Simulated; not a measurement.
Th III, 88 electrons, occupied as [Rn] 5f1 6d1 (the NIST ground configuration). Method: scalar-relativistic Kohn-Sham, LDA (Slater exchange, Perdew-Wang correlation), spin-polarised, spherical densities, point nucleus; open shells are filled with parallel spins first (spin-orbit coupling, left out, can overturn this in heavy ions); computed with a radial shooting solver on a logarithmic mesh with Libxc functionals.

Unscreened Slater integrals over Kohn-Sham orbitals (hartree). They are taken over the spin-up orbitals. Empty in this configuration: 7s.

| integral | value |
|---|---|
| F0(5f,5f) | 0.55536 |
| F2(5f,5f) | 0.26809 |
| F4(5f,5f) | 0.17161 |
| F6(5f,5f) | 0.12469 |
| F0(5f,6d) | 0.37628 |
| F2(5f,6d) | 0.14330 |
| F4(5f,6d) | 0.081918 |
| G1(5f,6d) | 0.10851 |
| G3(5f,6d) | 0.076449 |
| G5(5f,6d) | 0.056286 |
| F0(5f,6p) | 0.50199 |
| F2(5f,6p) | 0.23905 |
| G2(5f,6p) | 0.18483 |
| G4(5f,6p) | 0.13177 |
| F0(5f,6s) | 0.56496 |
| G3(5f,6s) | 0.19503 |
| F0(5f,7s) | 0.30600 |
| G3(5f,7s) | 0.031635 |
| F0(6d,6d) | 0.31686 |
| F2(6d,6d) | 0.17022 |
| F4(6d,6d) | 0.11405 |
| F0(6d,6p) | 0.36826 |
| F2(6d,6p) | 0.17378 |
| G1(6d,6p) | 0.18486 |
| G3(6d,6p) | 0.11646 |
| F0(6d,6s) | 0.38369 |
| G2(6d,6s) | 0.088331 |
| F0(6d,7s) | 0.27412 |
| G2(6d,7s) | 0.10475 |
| F0(6p,6p) | 0.47405 |
| F2(6p,6p) | 0.25931 |
| F0(6p,6s) | 0.51707 |
| G1(6p,6s) | 0.32301 |
| F0(6p,7s) | 0.30038 |
| G1(6p,7s) | 0.034285 |
| F0(6s,6s) | 0.58074 |
| F0(6s,7s) | 0.30886 |
| G0(6s,7s) | 0.015167 |
| F0(7s,7s) | 0.25013 |

Derived for the open shells (J is the average intra-shell exchange parameter used in DFT+U). 5f: F4/F2 = 0.640, F6/F2 = 0.465, J = (286 F2 + 195 F4 + 250 F6)/6435 = 0.02196 hartree. 6d: Racah B = F2/49 - 5 F4/441 = 0.002181 hartree, C = 35 F4/441 = 0.009051 hartree, C/B = 4.15, F4/F2 = 0.670, J = (F2 + F4)/14 = 0.02030 hartree.

Cost: the calculation behind this took 0.39 s of wall time on one thread (processor not recorded).
